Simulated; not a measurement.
```yaml
crystal:
  periodic: [false, false, false]
  atoms:
    - {symbol: F, position_ang: [0.804532, 1.885892, 1.553744]}
    - {symbol: C, position_ang: [0.312601, 1.217227, 0.515485]}
    - {symbol: C, position_ang: [0.216505, -0.125344, 0.480261]}
    - {symbol: C, position_ang: [-0.357475, -0.775239, -0.748629]}
    - {symbol: Zn, position_ang: [-0.479092, 1.178044, -1.298347]}
    - {symbol: H, position_ang: [0.548722, -0.730291, 1.327418]}
    - {symbol: H, position_ang: [0.342195, -1.403063, -1.299325]}
    - {symbol: H, position_ang: [-1.295889, -1.304425, -0.586409]}
basis:
  gaussian: {orbitals: def2-TZVP, fitting: {mean_field: cc-pVTZ-jkfit}}
hamiltonian: {xc: {name: B3LYP}, dispersion: d4}
accuracy: high
output: {forces: true}
```

```sh
$ dft run in.yaml --threads 4 --pin off --events-out ev --progress --plain --max-ram 10444MiB
```

It prints (some lines left out):

```
Functional definition: B3LYP
Error: <dir> the basis set cc-pVTZ-JKFIT has no functions for Zn
```
